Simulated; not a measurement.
Reactions of AlH$_{5}$Si (`[AlH2][SiH3]`).

Gas-phase electronic energies from the program, PBE0-D4/def2-TZVP geometries. CCSD(T)/CBS adds triple-zeta CCSD(T) − MP2 to the extrapolated MP2 energy (def2 sets, frozen cores). Small cases extrapolate CCSD(T) itself. DFT in def2-TZVPP. B3LYP here is the variant with VWN-RPA as its local correlation; programs differ in this. Open shells (•) are unrestricted, without spin–orbit coupling. Spin–orbit coupling would lower the free atoms: a little for Al, Si. def2 core potentials past Kr. Bonds to Sn are less sure, by a few kJ/mol each and by 10 to 20 or more in all where they break to atoms, as the def2 sets lack core-valence functions. One conformer a species, not always the lowest. Close contacts that the SMILES don't draw, and that count in the energies: H···Al 1.96 Å in `[AlH2][SiH2][CH2][SnH3]`; H···Al 1.82 Å in `[AlH2][SiH2][O][AlH][SiH3]`.

```csv
reaction,CCSD(T)/CBS(def2) (kcal/mol)
`[AlH2][SiH3]` → `[AlH3]` + `[SiH2]`,58.5
`[AlH2][SiH3]` + `C=C[SiH2]O` → `C=C[SiH2]O[SiH3]` + `[AlH3]`,-23.8
`[AlH2][SiH3]` + `N[CH2][SnH3]` → `[AlH2][SiH2][CH2][SnH3]` + NH₃,?
`[AlH2][SiH3]` + `[SiH3][O][AlH][SiH3]` → `[AlH2][SiH2][O][AlH][SiH3]` + SiH₄,-9.5
`[AlH2][SiH3]` + `FB[SiH3]` → `F[B]([AlH2])[SiH3]` + SiH₄,10.1
`[AlH2][SiH3]` → Al• + 5 H• + Si•,426.7
`[AlH2][SiH3]` + `[OH][Sn][O][SiH3]` → `[SiH3][O][Sn][O][SiH3]` + `[AlH3]`,?
```

(1) Fill in the missing values. (Estimate.)

Largest T1 diagnostic: 0.018, for Al•.

Extrapolated directly: `[AlH2][SiH3]` → `[AlH3]` + `[SiH2]`; `[AlH2][SiH3]` → Al• + 5 H• + Si•.

Results:

(1) The program gave: `[AlH2][SiH3]` + `N[CH2][SnH3]` → `[AlH2][SiH2][CH2][SnH3]` + NH₃: -29.1 kcal/mol; `[AlH2][SiH3]` + `[OH][Sn][O][SiH3]` → `[SiH3][O][Sn][O][SiH3]` + `[AlH3]`: -23.6 kcal/mol.

Wall times of runs on species here (3 to 13 atoms): PBE0-D4/def2-TZVPP single point (15 runs), 0.25 to 8 s each on 2 to 4 threads, plus one NVIDIA H100 GPU for one of the runs; PBE0-D4/def2-TZVP vibrational analysis (13 runs), 0.9 s to 5 min each on 2 to 4 threads, plus one NVIDIA H100 GPU for one of the runs. They ran on various AMD EPYC, Arm Neoverse and Intel Xeon processors (where recorded). Some hosts and some GPUs were shared, and the program was a development build.
